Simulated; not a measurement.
C₈H₁₄MnO₆⁺, that is trans-Mn(MeOH)2(malonaldehydate)2 with one electron fewer. The state is a quintet with charge 1. Geometry r2SCAN-D4/def2-SVP, that of the neutral sextet; atoms count from 1.

Cartesian coordinates in Å:
```
Mn 0.158 0.056 -0.175
O -0.812 2.074 -0.331
C -0.368 3.133 0.512
H -1.764 1.935 -0.221
H -0.770 4.102 0.174
H 0.727 3.146 0.440
H -0.647 2.959 1.566
O 0.727 -2.041 0.399
C 0.065 -3.149 -0.203
H 0.686 -2.110 1.364
H 0.631 -4.082 -0.039
H 0.019 -2.934 -1.279
H -0.963 -3.266 0.177
O 1.973 1.093 -0.371
C 2.714 1.124 -1.393
C 2.502 0.477 -2.624
C 1.386 -0.329 -2.914
O 0.416 -0.601 -2.153
H 3.644 1.731 -1.313
H 3.253 0.610 -3.407
H 1.357 -0.776 -3.934
O -1.925 -0.479 -0.054
C -2.610 -0.663 0.989
C -2.201 -0.489 2.326
C -0.914 -0.070 2.719
O 0.070 0.189 1.975
H -3.665 -0.994 0.843
H -2.936 -0.681 3.112
H -0.754 0.038 3.817
```

Single mean-field runs in def2-TZVP are fitted with def2-universal-jkfit. The charge 1 quintet is spin-contaminated (final ⟨S²⟩ up to 6.33, 6.00 for a pure state).

Problem. Estimate the Mulliken populations from the PBE0/def2-TZVP orbitals of the program.

Solution. 
```json
{"atom": "Mn1", "charge (e)": "0.94", "spin (α − β)": "4.48", "d electrons": "5.12"}
{"atom": "O2", "charge (e)": "-0.44", "spin (α − β)": "0.02", "d electrons": "–"}
{"atom": "C3", "charge (e)": "-0.22", "spin (α − β)": "0.00", "d electrons": "–"}
{"atom": "H4", "charge (e)": "0.35", "spin (α − β)": "0.00", "d electrons": "–"}
{"atom": "H5", "charge (e)": "0.17", "spin (α − β)": "0.00", "d electrons": "–"}
{"atom": "H6", "charge (e)": "0.16", "spin (α − β)": "0.00", "d electrons": "–"}
{"atom": "H7", "charge (e)": "0.14", "spin (α − β)": "0.00", "d electrons": "–"}
{"atom": "O8", "charge (e)": "-0.44", "spin (α − β)": "0.01", "d electrons": "–"}
{"atom": "C9", "charge (e)": "-0.22", "spin (α − β)": "0.00", "d electrons": "–"}
{"atom": "H10", "charge (e)": "0.35", "spin (α − β)": "0.00", "d electrons": "–"}
{"atom": "H11", "charge (e)": "0.17", "spin (α − β)": "0.00", "d electrons": "–"}
{"atom": "H12", "charge (e)": "0.16", "spin (α − β)": "0.00", "d electrons": "–"}
{"atom": "H13", "charge (e)": "0.14", "spin (α − β)": "0.00", "d electrons": "–"}
{"atom": "O14", "charge (e)": "-0.40", "spin (α − β)": "-0.13", "d electrons": "–"}
{"atom": "C15", "charge (e)": "0.24", "spin (α − β)": "0.01", "d electrons": "–"}
{"atom": "C16", "charge (e)": "-0.30", "spin (α − β)": "-0.01", "d electrons": "–"}
{"atom": "C17", "charge (e)": "0.24", "spin (α − β)": "0.01", "d electrons": "–"}
{"atom": "O18", "charge (e)": "-0.40", "spin (α − β)": "-0.13", "d electrons": "–"}
{"atom": "H19", "charge (e)": "0.18", "spin (α − β)": "-0.03", "d electrons": "–"}
{"atom": "H20", "charge (e)": "0.17", "spin (α − β)": "0.00", "d electrons": "–"}
{"atom": "H21", "charge (e)": "0.18", "spin (α − β)": "-0.03", "d electrons": "–"}
{"atom": "O22", "charge (e)": "-0.39", "spin (α − β)": "-0.10", "d electrons": "–"}
{"atom": "C23", "charge (e)": "0.16", "spin (α − β)": "0.02", "d electrons": "–"}
{"atom": "C24", "charge (e)": "-0.25", "spin (α − β)": "-0.02", "d electrons": "–"}
{"atom": "C25", "charge (e)": "0.15", "spin (α − β)": "0.02", "d electrons": "–"}
{"atom": "O26", "charge (e)": "-0.39", "spin (α − β)": "-0.10", "d electrons": "–"}
{"atom": "H27", "charge (e)": "0.17", "spin (α − β)": "-0.02", "d electrons": "–"}
{"atom": "H28", "charge (e)": "0.17", "spin (α − β)": "0.00", "d electrons": "–"}
{"atom": "H29", "charge (e)": "0.17", "spin (α − β)": "-0.02", "d electrons": "–"}
```
Mulliken values depend strongly on the basis.

Problem. Where does the spin sit?

Solution. Summed by element: Mn 4.48, O -0.44, C 0.03, H -0.07, of 4 unpaired in all. Largest on single atoms: Mn1 4.48, O14 -0.13, O18 -0.13.

Problem. And the Mayer bond orders between heavy atoms (over 0.3)?

Solution. Mn1–O14 0.53 (2.10 Å); Mn1–O18 0.53 (2.10 Å); Mn1–O22 0.46 (2.15 Å); Mn1–O26 0.46 (2.16 Å); O2–C3 0.90 (1.43 Å); O8–C9 0.90 (1.42 Å); O14–C15 1.40 (1.26 Å); C15–C16 1.39 (1.41 Å); C16–C17 1.39 (1.41 Å); C17–O18 1.40 (1.26 Å); O22–C23 1.44 (1.26 Å); C23–C24 1.37 (1.41 Å); C24–C25 1.36 (1.41 Å); C25–O26 1.45 (1.26 Å).
